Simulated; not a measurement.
Values are calculated unless marked as measured or tabulated.
Q: U10+, configuration [Xe] 4f14 5d9 6s2 6p3 (not the ground configuration). Code: a radial shooting solver on a logarithmic mesh with Libxc functionals. Model: scalar-relativistic Kohn-Sham, LDA (Slater exchange, Perdew-Wang correlation), spin-polarised, spherical densities, finite nucleus; open shells are filled with parallel spins first (spin-orbit coupling, left out, can overturn this in heavy ions); Fermi nuclear charge, rms radius 5.8571 fm. Some entries of the table are withheld. Estimate them.

| orbital | occ. | eigenvalue (eV) | <r> (bohr) | <r^2> (bohr^2) |
|---|---|---|---|---|
| 1s up | 1 | -115991.1 | 0.01367 | 0.0002623 |
| 1s down | 1 | -115990.8 | 0.01367 | 0.0002623 |
| 2s up | 1 | -21820.05 | 0.05737 | 0.003918 |
| 2s down | 1 | -21819.72 | 0.05737 | 0.003918 |
| 2p up | 3 | -18176.98 | 0.05341 | 0.003498 |
| 2p down | 3 | -18176.63 | 0.05341 | 0.003498 |
| 3s up | 1 | -5626.953 | 0.1480 | 0.02509 |
| 3s down | 1 | -5626.696 | 0.1480 | 0.02509 |
| 3p up | 3 | -4615.001 | 0.1521 | 0.02687 |
| 3p down | 3 | -4614.726 | 0.1521 | 0.02687 |
| 3d up | 5 | -3732.160 | 0.1384 | 0.02237 |
| 3d down | 5 | -3731.847 | 0.1384 | 0.02237 |
| 4s up | 1 | -1548.597 | 0.3204 | 0.1158 |
| 4s down | 1 | -1548.177 | 0.3204 | 0.1158 |
| 4p up | 3 | -1217.502 | 0.3450 | 0.1351 |
| 4p down | 3 | -1217.067 | 0.3449 | 0.1350 |
| 4d up | 5 | -883.1266 | 0.3578 | 0.1473 |
| 4d down | 5 | -882.6426 | 0.3577 | 0.1472 |
| 4f up | 7 | -528.6473 | 0.3538 | 0.1464 |
| 4f down | 7 | -528.1432 | 0.3536 | 0.1463 |
| 5s up | 1 | -461.7585 | 0.6622 | 0.4896 |
| 5s down | 1 | -460.3674 | 0.6617 | 0.4888 |
| 5p up | 3 | -357.4384 | 0.7409 | 0.6149 |
| 5p down | 3 | -355.8919 | 0.7399 | 0.6131 |
| 5d up | 5 | -246.2810 | 0.8528 | 0.8211 |
| 5d down | 4 | -244.4605 | 0.8500 | 0.8155 |
| 6s up | 1 | (1) | 1.320 | 1.930 |
| 6s down | 1 | (2) | 1.317 | 1.921 |
| 6p up | 3 | (3) | 1.497 | 2.485 |
| 6p down | 0 | (4) | 1.500 | 2.495 |

A: 
(1) 6s up eigenvalue (eV): -179.4736
(2) 6s down eigenvalue (eV): -176.2151
(3) 6p up eigenvalue (eV): -146.7953
(4) 6p down eigenvalue (eV): -143.3577

Time and hardware: the calculation behind this took 0.55 s of wall time on one thread (processor not recorded).
